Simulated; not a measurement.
Results of a calculation; reference values are marked as such.
Species: Pa7+. Configuration: [Hg] 6p4 (the NIST ground configuration). Code: a radial shooting solver on a logarithmic mesh with Libxc functionals. Model: scalar-relativistic Kohn-Sham, r2SCAN, spin-unpolarised, spherical densities, finite nucleus; meta-GGA in the generalised Kohn-Sham scheme; Fermi nuclear charge, rms radius 5.6995 fm.

Unscreened Slater integrals over Kohn-Sham orbitals (hartree).

F0(6p,6p): 0.54614
F2(6p,6p): 0.30234
F0(6p,6s): 0.58144
G1(6p,6s): 0.37483
F0(6p,5d): 0.65365
F2(6p,5d): 0.23632
G1(6p,5d): 0.072737
G3(6p,5d): 0.070579
F0(6p,5p): 0.66965
F2(6p,5p): 0.20731
G0(6p,5p): 0.037556
G2(6p,5p): 0.052192
F0(6s,6s): 0.62941
F0(6s,5d): 0.73350
G2(6s,5d): 0.13048
F0(6s,5p): 0.75529
G1(6s,5p): 0.069778
F0(5d,5d): 1.0066
F2(5d,5d): 0.53530
F4(5d,5d): 0.36507
F0(5d,5p): 1.0786
F2(5d,5p): 0.56557
G1(5d,5p): 0.70522
G3(5d,5p): 0.44532
F0(5p,5p): 1.1734
F2(5p,5p): 0.63478

Derived for the open shells (J is the average intra-shell exchange parameter used in DFT+U). 6p: J = F2/5 = 0.06047 hartree.

The run behind this took 0.12 s (wall time) on one thread (processor not recorded).
